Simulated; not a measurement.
Reactions of CH8AlFSi2, SMILES `F[CH]([SiH3])[AlH][SiH3]`.

Program: an electronic-structure code. Geometries: PBE0-D4/def2-TZVP. ΔE: electronic, gas phase. CCSD(T)/CBS is the MP2 limit (def2-TZVPP, def2-QZVPP) plus CCSD(T) − MP2 in def2-TZVPP, frozen cores. This one scheme is used for every species. Functionals use def2-TZVPP. For Ge, Mg outer-core shells are correlated without core-valence functions, which leaves a few kJ/mol of doubt a bond. Scalar relativity is left out up to krypton. One conformer a species, not always the lowest.

```tsv
reaction	ωB97X-V (kcal/mol)	r2SCAN-D4 (kcal/mol)	MP2/CBS(def2) (kcal/mol)
`F[CH]([SiH3])[AlH][SiH3]` + `[OH][Mg][OH]` → `[OH][Mg][O][SiH3]` + `F[CH2][AlH][SiH3]`	-30.5	-30.0	-31.7
`F[CH]([SiH3])[AlH][SiH3]` + H₂ → `F[CH2][AlH][SiH3]` + SiH₄	-7.4	-5.5	-5.4
`F[CH]([SiH3])[AlH][SiH3]` + NH₃ → `NC(F)[SiH3]` + `[AlH2][SiH3]`	5.1	6.8	8.1
`F[CH]([SiH3])[AlH][SiH3]` + `FC1NCO1` → `FC1OCN1[SiH3]` + `F[CH]([AlH2])[SiH3]`	-9.4	-7.9	-12.1
`F[CH]([SiH3])[AlH][SiH3]` + H₂ → `F[CH]([AlH2])[SiH3]` + SiH₄	-3.6	-1.2	-3.1
`F[CH]([SiH3])[AlH][SiH3]` → `F[CH]([AlH2])[SiH3]` + `[SiH2]`	60.8	64.4	61.4
`F[CH]([SiH3])[AlH][SiH3]` + `[OH][GeH]` → `[SiH3][O][GeH]` + `F[CH2][AlH][SiH3]`	-23.4	-22.0	-24.4
`F[CH]([SiH3])[AlH][SiH3]` + `[OH][Al]([SH])[Cl]` → `[SiH3][O][Al]([SH])[Cl]` + `F[CH]([AlH2])[SiH3]`	-23.3	-21.7	-25.6
`F[CH]([SiH3])[AlH][SiH3]` + `BC=C` → `B/C=[CH]/[AlH][SiH3]` + `FC[SiH3]`	-2.0	-1.2	-2.7
`F[CH]([SiH3])[AlH][SiH3]` + `CCCl` → `[SiH3][AlH][CH2]CCl` + `FC[SiH3]`	0.4	0.6	-0.2
```

**Question.** Give the CCSD(T)/CBS values in the same order. (An estimate is asked.)

**Answer.** The calculation gave: -31.3, -6.5, 7.6, -9.5, -2.7, 58.5, -23.6, -23.5, -2.3, 0.2 kcal/mol.

Largest T1 diagnostic: 0.016, for `[OH][GeH]`.

Wall-clock times of runs on species here (2 to 13 atoms): PBE0-D4/def2-TZVPP single point (22 runs), 0.05 to 4.9 s each; PBE0-D4/def2-TZVP vibrational analysis (18 runs), 0.15 s to 3 min each. They ran on 2 to 4 threads of various AMD EPYC and Arm Neoverse processors (where recorded). Some hosts were shared, so the times are rough. The program was a development build.
